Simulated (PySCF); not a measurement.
Molecule: SMILES Cc1cnpc(C)c1, C₆H₈NP.

Cartesian coordinates in Å; atom numbers follow the order of the lines, from 1:
```xyz
16

C    -2.106   -0.927    0.029
C    -0.953    0.022   -0.113
C    -1.194    1.374   -0.427
N    -0.284    2.315   -0.555
P     1.341    2.094   -0.374
C     1.492    0.396    0.000
C     2.857   -0.187    0.234
C     0.358   -0.418    0.082
H    -1.837   -1.942   -0.298
H    -2.432   -0.997    1.081
H    -2.974   -0.595   -0.559
H    -2.241    1.679   -0.586
H     3.649    0.562    0.088
H     2.949   -0.576    1.261
H     3.054   -1.026   -0.453
H     0.503   -1.482    0.315
```

Geometry PBE0-D3(BJ)/def2-SVP throughout; GIAO in PySCF 2.14, gas phase, one conformer, non-relativistic; equivalent atoms averaged; functional PBE0.

Q: How do the shifts δ (against TMS, H3PO4 at the same level) depend on the basis set? (a selection of nuclei; ppm; last column core-seconds on 1 thread of an Intel Xeon Platinum 8375C, shared host)

A: 
```tsv
basis set	functions	C6	C3	C8	C2	C1	C7	P5	H13/H14/H15	H9/H10/H11	core-s
STO-3G	52	150.8	119.7	114.1	105.1	26.2	25.8	352.6	2.42	2.37	5.3
6-31G	92	179.8	149.6	133.1	125.8	23.4	23.2	228.9	2.89	2.59	11
6-31G*	132	172.0	149.1	133.7	124.6	21.9	21.1	255.3	2.48	2.32	15
6-311+G(2d,p)	272	181.3	159.9	143.6	134.0	21.6	20.3	270.8	2.51	2.41	43
```

Q: Which nucleus among those listed moves most, in ppm?

A: P5 (phosphorus bonded to C, N, in a 6-membered ring): from 228.9 ppm with 6-31G to 352.6 ppm with STO-3G. The smallest spread is 0.27 ppm, at H9/H10/H11. Proton shifts span only some 12 ppm, so a few tenths of a ppm matter as much there as several ppm in carbon.

Q: Taking the largest basis, 6-311+G(2d,p) (272 functions), as the yardstick, rank the others by their worst heavy-atom deviation.

A: 6-31G* 15.5 ppm (132 functions), 6-31G 41.8 ppm (92 functions), STO-3G 81.8 ppm (52 functions).

A small basis that lands close on one nucleus may do so by chance; judge by the trend and by all nuclei.
